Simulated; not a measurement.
Reactions of H8OSSi3 (`O[SiH](S)[SiH2][SiH3]`).

Isolated molecules relaxed with PBE0-D4/def2-TZVP; ΔE leaves out vibrations. CCSD(T)/CBS is the MP2 limit (def2-TZVPP, def2-QZVPP) plus CCSD(T) − MP2 in def2-TZVPP, frozen cores. This one scheme is used for every species. DFT in def2-TZVPP. def2 core potentials past Kr. For Br, In, Sn, Te outer-core shells are correlated without core-valence functions, which leaves a few kJ/mol of doubt a bond. Scalar relativity is left out up to krypton. One conformer a species, not always the lowest.

| reaction | CCSD/CBS(def2) (kJ/mol) | MP2/CBS(def2) (kJ/mol) | PBE0-D4 (kJ/mol) | CCSD(T)/CBS(def2) (kJ/mol) |
| --- | --- | --- | --- | --- |
| `O[SiH](S)[SiH2][SiH3]` + `BNC=C` → `BN(C=C)[SiH2][SiH3]` + `O[SiH2]S` | -29 | -36 | -11 | -29 |
| `O[SiH](S)[SiH2][SiH3]` + `[OH][SnH3]` → `[SiH3][SiH2][O][SnH3]` + `O[SiH2]S` | -105 | -105 | -81 | -100 |
| `O[SiH](S)[SiH2][SiH3]` + CH₃SH → `CS[SiH2][SiH3]` + `O[SiH2]S` | -57 | -65 | -48 | -57 |
| `O[SiH](S)[SiH2][SiH3]` + HBr → `[SiH3][SiH2]Br` + `O[SiH2]S` | -96 | -101 | -80 | -92 |
| `O[SiH](S)[SiH2][SiH3]` + `COCS` → `COCS[SiH3]` + `O[SiH]([SiH3])S` | -48 | -57 | -40 | -48 |
| `O[SiH](S)[SiH2][SiH3]` + `[InH3]` → `[SiH3][SiH2][InH2]` + `O[SiH2]S` | -45 | -49 | -36 | -44 |
| `O[SiH](S)[SiH2][SiH3]` + `CO[SiH2]S` → `CO[SiH2]S[SiH3]` + `O[SiH]([SiH3])S` | -60 | -70 | -53 | -60 |
| `O[SiH](S)[SiH2][SiH3]` + `OC[TeH]` → `OC([SiH3])[TeH]` + `O[SiH]([SiH3])S` | 18 | 12 | 31 | 18 |
| `O[SiH](S)[SiH2][SiH3]` + `CC1N[SiH2]1` → `CC1[SiH2]N1[SiH3]` + `O[SiH]([SiH3])S` | -62 | -67 | -44 | -59 |
| `O[SiH](S)[SiH2][SiH3]` + HCl → `O[SiH](S)Cl` + `[SiH3][SiH3]` | -108 | -113 | -96 | -105 |

Largest T1 diagnostic: 0.014, for `[InH3]`.

Wall-clock times of runs on species here (2 to 16 atoms): PBE0-D4/def2-TZVPP single point (24 runs), 0.2 to 12 s each on 2 to 4 threads, plus one NVIDIA H100 GPU for one of the runs; PBE0-D4/def2-TZVP vibrational analysis (18 runs), 1.5 s to 3.7 min each on 2 to 4 threads, plus one NVIDIA H100 GPU for 2 of the runs. They ran on various AMD EPYC, Arm Neoverse and Intel Xeon processors (where recorded). Some hosts and some GPUs were shared, so the times are rough. The program was a development build.
